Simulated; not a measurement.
Other settings, tried on Al(SeMe2)Et3 (C8H21AlSe).

```yaml
crystal:
  periodic: [false, false, false]
  atoms:
    - {symbol: Al, position_ang: [-0.080232, 0.090232, -0.591340]}
    - {symbol: Se, position_ang: [0.008816, -0.032041, 2.048445]}
    - {symbol: C, position_ang: [1.539677, 1.158270, 2.331876]}
    - {symbol: C, position_ang: [0.950663, -1.741841, 2.215667]}
    - {symbol: H, position_ang: [2.343916, 0.909855, 1.615429]}
    - {symbol: H, position_ang: [1.890998, 1.072687, 3.376689]}
    - {symbol: H, position_ang: [1.175789, 2.184846, 2.139497]}
    - {symbol: H, position_ang: [1.781090, -1.785558, 1.487035]}
    - {symbol: H, position_ang: [1.318502, -1.864760, 3.250985]}
    - {symbol: H, position_ang: [0.209958, -2.529082, 1.982137]}
    - {symbol: C, position_ang: [1.848436, -0.102357, -1.115047]}
    - {symbol: C, position_ang: [2.011946, -0.275444, -2.638127]}
    - {symbol: H, position_ang: [2.319076, -0.972546, -0.599966]}
    - {symbol: H, position_ang: [2.431038, 0.788437, -0.784058]}
    - {symbol: H, position_ang: [3.072262, -0.382448, -2.959228]}
    - {symbol: H, position_ang: [1.474920, -1.174833, -3.009838]}
    - {symbol: H, position_ang: [1.599032, 0.591822, -3.197896]}
    - {symbol: C, position_ang: [-0.863482, 1.925994, -0.769035]}
    - {symbol: C, position_ang: [-2.061455, 2.293160, 0.122580]}
    - {symbol: H, position_ang: [-1.154762, 2.040014, -1.840751]}
    - {symbol: H, position_ang: [-0.044685, 2.670686, -0.630361]}
    - {symbol: H, position_ang: [-2.453908, 3.317306, -0.066558]}
    - {symbol: H, position_ang: [-2.913545, 1.593698, -0.016272]}
    - {symbol: H, position_ang: [-1.806511, 2.252168, 1.206033]}
    - {symbol: C, position_ang: [-1.218878, -1.530189, -0.893054]}
    - {symbol: C, position_ang: [-2.565660, -1.607973, -0.156561]}
    - {symbol: H, position_ang: [-0.606465, -2.435349, -0.669090]}
    - {symbol: H, position_ang: [-1.396383, -1.592723, -1.993001]}
    - {symbol: H, position_ang: [-3.138472, -2.536281, -0.377391]}
    - {symbol: H, position_ang: [-2.444400, -1.570410, 0.949720]}
    - {symbol: H, position_ang: [-3.227311, -0.755332, -0.418528]}
basis:
  gaussian: {orbitals: def2-mTZVPP, fitting: {mean_field: cc-pVTZ-jkfit}}
hamiltonian: {xc: {name: B97}}
output: {forces: true}
```

```sh
$ dft run in.yaml --threads 4 --pin off --events-out ev --progress --plain --max-ram 6963MiB
```

Output, abridged:

```
Functional definition: B97
1590 factors; integrals over basis functions are off by at most 1.9e-1 eV
mean field evaluation 1: about -80554.1258 eV, gradient 1.1e2 eV
mean field evaluation 2: about -80530.8546 eV, gradient 1.4e2 eV
mean field evaluation 4: about -80582.0501 eV, gradient 5.3e0 eV
mean field evaluation 8: about -80582.1059 eV, gradient 9.8e-2 eV
mean field evaluation 16: about -80582.1059 eV, gradient 2.0e-5 eV
mean field -80582.10589619 eV, -2961.3377711719 hartree, gradient 2.0e-5 eV, S^2 0.000000; 0 other end points of the search recorded, 0 dependent functions left out
reference -80582.10593239 eV, -2961.3377725022 hartree; 58, 58 occupied and 257, 257 virtual orbitals, 1590 factors
Total energy: -80582.10593239 eV, -2961.3377725022 hartree
Atom 0 at    -0.080232     0.090232    -0.591340 Å, force    -0.085569     0.013482    -0.027445 eV/Å
Atom 1 at     0.008816    -0.032041     2.048445 Å, force     0.036190    -0.013211     0.091222 eV/Å
Atom 2 at     1.539677     1.158270     2.331876 Å, force     0.387938     0.375856     0.100353 eV/Å
Atom 3 at     0.950663    -1.741841     2.215667 Å, force     0.212871    -0.500440     0.065018 eV/Å
Atom 4 at     2.343916     0.909855     1.615429 Å, force    -0.349301     0.111243     0.349819 eV/Å
Atom 5 at     1.890998     1.072687     3.376689 Å, force    -0.147008     0.044037    -0.466208 eV/Å
Atom 6 at     1.175789     2.184846     2.139497 Å, force     0.181223    -0.426727     0.103105 eV/Å
Atom 7 at     1.781090    -1.785558     1.487035 Å, force    -0.366000     0.009338     0.361749 eV/Å
Atom 8 at     1.318502    -1.864760     3.250985 Å, force    -0.156464     0.044502    -0.460877 eV/Å
Atom 9 at     0.209958    -2.529082     1.982137 Å, force     0.338177     0.317494     0.118671 eV/Å
Atom 10 at     1.848436    -0.102357    -1.115047 Å, force     0.350076     0.022719     0.401239 eV/Å
Atom 11 at     2.011946    -0.275444    -2.638127 Å, force     0.082184    -0.073494    -0.625224 eV/Å
Atom 12 at     2.319076    -0.972546    -0.599966 Å, force    -0.157001     0.342594    -0.254644 eV/Å
Atom 13 at     2.431038     0.788437    -0.784058 Å, force    -0.201764    -0.356364    -0.173322 eV/Å
Atom 14 at     3.072262    -0.382448    -2.959228 Å, force    -0.431060     0.047963     0.164502 eV/Å
Atom 15 at     1.474920    -1.174833    -3.009838 Å, force     0.220477     0.357878     0.169525 eV/Å
Atom 16 at     1.599032     0.591822    -3.197896 Å, force     0.168073    -0.336452     0.242433 eV/Å
Atom 17 at    -0.863482     1.925994    -0.769035 Å, force     0.283444     0.270934    -0.441634 eV/Å
Atom 18 at    -2.061455     2.293160     0.122580 Å, force    -0.500949     0.156089     0.358649 eV/Å
Atom 19 at    -1.154762     2.040014    -1.840751 Å, force     0.074998     0.000154     0.423355 eV/Å
Atom 20 at    -0.044685     2.670686    -0.630361 Å, force    -0.352438    -0.254795    -0.036674 eV/Å
Atom 21 at    -2.453908     3.317306    -0.066558 Å, force     0.186827    -0.417770     0.054059 eV/Å
Atom 22 at    -2.913545     1.593698    -0.016272 Å, force     0.377122     0.304063     0.034571 eV/Å
Atom 23 at    -1.806511     2.252168     1.206033 Å, force    -0.097086     0.032718    -0.470625 eV/Å
Atom 24 at    -1.218878    -1.530189    -0.893054 Å, force     0.268098    -0.327772    -0.409975 eV/Å
Atom 25 at    -2.565660    -1.607973    -0.156561 Å, force    -0.566790    -0.034510     0.284988 eV/Å
Atom 26 at    -0.606465    -2.435349    -0.669090 Å, force    -0.279473     0.321077    -0.072863 eV/Å
Atom 27 at    -1.396383    -1.592723    -1.993001 Å, force     0.015859    -0.006680     0.421602 eV/Å
Atom 28 at    -3.138472    -2.536281    -0.377391 Å, force     0.262737     0.368900     0.068701 eV/Å
Atom 29 at    -2.444400    -1.570410     0.949720 Å, force    -0.040247    -0.030695    -0.460123 eV/Å
Atom 30 at    -3.227311    -0.755332    -0.418528 Å, force     0.284856    -0.362130     0.086052 eV/Å
Dipole moment:     0.430469    -0.104133     0.729653 e Å
```

Hardware: 4 threads of AMD EPYC on a shared host. Wall time 50 s, peak host memory 1.3 GiB.
